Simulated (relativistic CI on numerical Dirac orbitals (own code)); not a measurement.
**Level scheme of Db45+**

Method of calculation: Dirac-Coulomb-Breit CI, KLI orbitals optimised for each configuration, model QED, unscaled Slater integrals (own radial code, finite nucleus).

Configuration list (outside the closed core [Ar] 3d10 4s2): 4p⁶4d¹⁰4f¹⁴, 4p⁶4d¹⁰4f¹³5s, 4p⁶4d¹⁰4f¹²5s², 4p⁶4d¹⁰4f¹³5p, 4p⁶4d¹⁰4f¹²5s5p, 4p⁶4d¹⁰4f¹³5d, 4p⁶4d⁹4f¹⁴5s, 4p⁶4d¹⁰4f¹²5p², 4p⁶4d¹⁰4f¹²5s5d, 4p⁶4d⁹4f¹³5s², 4p⁶4d¹⁰4f¹³5f, 4p⁶4d¹⁰4f¹²5p5d, 4p⁶4d⁹4f¹³5s5p, 4p⁶4d⁹4f¹⁴5p, 4p⁶4d¹⁰4f¹³6s, 4p⁶4d¹⁰4f¹³5g, 4p⁶4d¹⁰4f¹²5d², 4p⁶4d⁹4f¹³5p², 4p⁶4d⁹4f¹³5s5d, 4p⁶4d⁸4f¹⁴5s², 4p⁶4d¹⁰4f¹³6p, 4p⁶4d⁹4f¹⁴5d, 4p⁵4d¹⁰4f¹³5s², 4p⁶4d¹⁰4f¹³6d, 4p⁶4d⁹4f¹³5p5d, 4p⁵4d¹⁰4f¹⁴5s, 4p⁶4d⁸4f¹⁴5s5p, 4p⁵4d¹⁰4f¹³5s5p, 4p⁶4d¹⁰4f¹³6f, 4p⁶4d⁹4f¹⁴5f, 4p⁶4d¹⁰4f¹³7s, 4p⁶4d⁹4f¹³5d², 4p⁶4d⁸4f¹⁴5p², 4p⁶4d⁸4f¹⁴5s5d, 4p⁶4d¹⁰4f¹³7p, 4p⁵4d¹⁰4f¹⁴5p. Levels of other configurations are missing.

```
No.     Configuration  Term  J   E (eV)    %  Lifetime (s)           jj configuration (%)
  1       4p⁶4d¹⁰4f¹⁴    ¹S  0    0.000  100                                 closed (100)
  2     4p⁶4d¹⁰4f¹³5s   ³F°  4  324.422  100                             4f7/2^7 5s (100)
  3     4p⁶4d¹⁰4f¹³5s   ¹F°  3  325.533   53                             4f7/2^7 5s (100)
  4     4p⁶4d¹⁰4f¹³5s   ³F°  2  350.401  100      7.42e-06       4f5/2^5 4f7/2^8 5s (100)
  5     4p⁶4d¹⁰4f¹³5s   ³F°  3  351.329   53                     4f5/2^5 4f7/2^8 5s (100)
  6     4p⁶4d¹⁰4f¹³5p    ³D  3  422.301   56      1.41e-11            4f7/2^7 5p1/2 (100)
  7     4p⁶4d¹⁰4f¹³5p    ³G  4  423.099   42      1.37e-11            4f7/2^7 5p1/2 (100)
  8     4p⁶4d¹⁰4f¹³5p    ³G  3  448.424   74      1.39e-11    4f5/2^5 4f7/2^8 5p1/2 (100)
  9     4p⁶4d¹⁰4f¹³5p    ³F  2  450.076   43      1.34e-11    4f5/2^5 4f7/2^8 5p1/2 (100)
 10     4p⁶4d¹⁰4f¹³5p    ³G  5  605.594  100      5.74e-13            4f7/2^7 5p3/2 (100)
 11     4p⁶4d¹⁰4f¹³5p    ¹D  2  605.857   54      6.17e-13             4f7/2^7 5p3/2 (99)
 12     4p⁶4d¹⁰4f¹³5p    ¹F  3  607.709   43      5.82e-13            4f7/2^7 5p3/2 (100)
 13     4p⁶4d¹⁰4f¹³5p    ³F  4  609.724   72      5.54e-13            4f7/2^7 5p3/2 (100)
 14     4p⁶4d¹⁰4f¹³5p    ³D  1  629.571  100      6.14e-13    4f5/2^5 4f7/2^8 5p3/2 (100)
 15     4p⁶4d¹⁰4f¹³5p    ³G  4  632.486   54      5.73e-13    4f5/2^5 4f7/2^8 5p3/2 (100)
 16     4p⁶4d¹⁰4f¹³5p    ³F  2  633.790   54      5.74e-13     4f5/2^5 4f7/2^8 5p3/2 (99)
 17     4p⁶4d¹⁰4f¹³5p    ³F  3  635.397   49      5.56e-13    4f5/2^5 4f7/2^8 5p3/2 (100)
 18    4p⁶4d¹⁰4f¹²5s²    ³H  6  660.047   93                                 4f7/2^6 (98)
 19    4p⁶4d¹⁰4f¹²5s²    ³F  4  661.897   60      1.93e-08                   4f7/2^6 (99)
 20    4p⁶4d¹⁰4f¹²5s²    ¹D  2  669.175   53      2.66e-08                   4f7/2^6 (98)
 21    4p⁶4d¹⁰4f¹²5s²    ³P  0  681.022   58                                 4f7/2^6 (97)
 22    4p⁶4d¹⁰4f¹²5s²    ³H  5  685.193  100      4.09e-06          4f5/2^5 4f7/2^7 (100)
 23    4p⁶4d¹⁰4f¹²5s²    ¹G  4  687.576   37      4.11e-08           4f5/2^5 4f7/2^7 (99)
 24    4p⁶4d¹⁰4f¹²5s²    ³F  3  688.226   99      7.97e-08           4f5/2^5 4f7/2^7 (99)
 25    4p⁶4d¹⁰4f¹²5s²    ³P  2  694.679   57      1.41e-07           4f5/2^5 4f7/2^7 (96)
 26    4p⁶4d¹⁰4f¹²5s²    ¹I  6  696.302   93                         4f5/2^5 4f7/2^7 (98)
 27    4p⁶4d¹⁰4f¹²5s²    ³P  1  699.076   99                         4f5/2^5 4f7/2^7 (99)
 28    4p⁶4d¹⁰4f¹²5s²    ³H  4  712.417   70      7.01e-08           4f5/2^4 4f7/2^8 (99)
 29    4p⁶4d¹⁰4f¹²5s²    ¹D  2  718.716   44      1.20e-06           4f5/2^4 4f7/2^8 (97)
 30    4p⁶4d¹⁰4f¹²5s²    ¹S  0  734.071   58                         4f5/2^4 4f7/2^8 (97)
 31  4f¹²(3H)5s<4H>5p   ⁵G°  6  746.892   38      8.99e-10          4f7/2^6 5s 5p1/2 (98)
 32  4f¹²(1G)5s<2G>5p   ³G°  4  748.938   22      1.91e-09         4f7/2^6 5s 5p1/2 (100)
 33     4p⁶4d¹⁰4f¹³5d   ³P°  2  751.643   62      3.77e-13             4f7/2^7 5d3/2 (98)
 34  4f¹²(3H)5s<4H>5p   ³I°  7  753.789   46      3.15e-11          4f7/2^6 5s 5p1/2 (98)
 35   4p⁶4d¹⁰4f¹²5s5p   ³H°  6  754.318   26      3.38e-11          4f7/2^6 5s 5p1/2 (98)
 36     4p⁶4d¹⁰4f¹³5d   ³H°  5  754.431   25      6.53e-13             4f7/2^7 5d3/2 (50)
 37     4p⁶4d¹⁰4f¹³5d   ³H°  5  754.681   25      6.64e-13          4f7/2^6 5s 5p1/2 (50)
 38  4f¹²(3F)5s<4F>5p   ³G°  5  755.753   38      3.02e-11          4f7/2^6 5s 5p1/2 (99)
 39   4p⁶4d¹⁰4f¹²5s5p   ³F°  4  756.124   25      3.15e-11          4f7/2^6 5s 5p1/2 (99)
 40  4f¹²(3F)5s<2F>5p   ³F°  3  756.139   24      1.78e-11          4f7/2^6 5s 5p1/2 (98)
 41     4p⁶4d¹⁰4f¹³5d   ³F°  3  756.305   42      3.44e-13             4f7/2^7 5d3/2 (99)
 42  4f¹²(1D)5s<2D>5p   ³D°  2  756.344   27      7.95e-09          4f7/2^6 5s 5p1/2 (98)
 43     4p⁶4d¹⁰4f¹³5d   ³G°  4  757.662   45      3.25e-13             4f7/2^7 5d3/2 (99)
 44  4f¹²(1D)5s<2D>5p   ³D°  1  763.011   41      3.01e-11          4f7/2^6 5s 5p1/2 (97)
 45  4f¹²(1D)5s<2D>5p   ³F°  3  763.207   27      3.16e-11          4f7/2^6 5s 5p1/2 (98)
 46  4f¹²(1D)5s<2D>5p   ³F°  2  763.315   25      3.06e-11          4f7/2^6 5s 5p1/2 (97)
 47  4f¹²(1S)5s<2S>5p   ³P°  0  768.199   60      4.20e-08          4f7/2^6 5s 5p1/2 (97)
 48  4f¹²(3H)5s<4H>5p   ⁵I°  5  772.611   27      1.44e-09  4f5/2^5 4f7/2^7 5s 5p1/2 (99)
 49  4f¹²(1G)5s<2G>5p   ³G°  4  774.648   24      4.05e-10  4f5/2^5 4f7/2^7 5s 5p1/2 (99)
 50  4f¹²(1S)5s<2S>5p   ³P°  1  774.988   39      2.34e-11          4f7/2^6 5s 5p1/2 (96)
 51  4f¹²(3F)5s<4F>5p   ⁵G°  3  775.375   28      5.73e-10  4f5/2^5 4f7/2^7 5s 5p1/2 (99)
 52  4f¹²(3H)5s<4H>5p   ⁵I°  6  779.234   31      3.15e-11  4f5/2^5 4f7/2^7 5s 5p1/2 (99)
 53  4f¹²(3H)5s<4H>5p   ³H°  5  779.542   26      2.98e-11  4f5/2^5 4f7/2^7 5s 5p1/2 (99)
 54     4p⁶4d¹⁰4f¹³5d   ³H°  4  780.253   85      3.33e-13     4f5/2^5 4f7/2^8 5d3/2 (99)
 55   4p⁶4d¹⁰4f¹²5s5p   ³G°  4  780.435   28      2.43e-11  4f5/2^5 4f7/2^7 5s 5p1/2 (99)
 56     4p⁶4d¹⁰4f¹³5d   ³D°  1  780.659   45      3.01e-13     4f5/2^5 4f7/2^8 5d3/2 (84)
 57  4f¹²(3F)5s<4F>5p   ⁵F°  2  780.781   24      5.61e-11  4f5/2^5 4f7/2^7 5s 5p1/2 (97)
 58     4p⁶4d¹⁰4f¹³5d   ³F°  2  781.598   58      3.45e-13     4f5/2^5 4f7/2^8 5d3/2 (98)
 59  4f¹²(3F)5s<4F>5p   ³G°  5  781.901   28      3.04e-11  4f5/2^5 4f7/2^7 5s 5p1/2 (99)
 60   4p⁶4d¹⁰4f¹²5s5p   ¹G°  4  782.020   20      2.80e-11  4f5/2^5 4f7/2^7 5s 5p1/2 (99)
 61  4f¹²(1G)5s<2G>5p   ³G°  3  782.523   26      2.09e-11  4f5/2^5 4f7/2^7 5s 5p1/2 (98)
 62  4f¹²(3F)5s<4F>5p   ⁵G°  4  782.731   30      2.68e-11  4f5/2^5 4f7/2^7 5s 5p1/2 (99)
 63  4f¹²(3F)5s<2F>5p   ³G°  3  782.944   27      1.78e-11  4f5/2^5 4f7/2^7 5s 5p1/2 (98)
 64  4f¹²(1I)5s<2I>5p   ³K°  6  783.909   38      9.99e-11  4f5/2^5 4f7/2^7 5s 5p1/2 (97)
 65  4f¹²(3F)5s<2F>5p   ³F°  2  784.035   28      2.20e-11  4f5/2^5 4f7/2^7 5s 5p1/2 (96)
 66     4p⁶4d¹⁰4f¹³5d   ³G°  3  784.219   69      3.31e-13     4f5/2^5 4f7/2^8 5d3/2 (98)
 67  4f¹²(3P)5s<4P>5p   ⁵D°  1  785.592   41      1.50e-10  4f5/2^5 4f7/2^7 5s 5p1/2 (99)
 68     4p⁶4d¹⁰4f¹³5d   ³H°  6  786.698   97      1.47e-12             4f7/2^7 5d5/2 (97)
 69     4p⁶4d¹⁰4f¹³5d   ¹D°  2  787.388   58      1.43e-12             4f7/2^7 5d5/2 (95)
 70  4f¹²(3P)5s<4P>5p   ³D°  3  789.033   25      9.31e-12  4f5/2^5 4f7/2^7 5s 5p1/2 (87)
```

Energies count from the lowest computed level; ° marks odd parity; lifetimes are radiative, by E1, M1, E2, M2 decay to levels of this space only; some are left blank where a channel outside the calculation adds to the decay or the decay crosses a small, uncertain gap. Percentages are summed over parent terms; the parents shown are those of the largest component, closed shells are left out there, and <> holds an intermediate term. Filled j subshells are mostly left out of the jj labels.

The mean weight of the leading LS term, summed over parents, in these 70 levels is 51 %, and that of the leading jj configuration (from the same eigenvectors) 97 %, so jj coupling describes them better and the LS labels are nominal.

At this charge energies of transitions that change n are usually good to better than 1 %, and those within a shell (Δn = 0) to a few per cent.

LS names give the leading component of a level, which can be under half, so a name can repeat, a term be missing and a line seem to break the LS rules.

The calculation behind this took 6.7 s on one thread (processor not recorded).
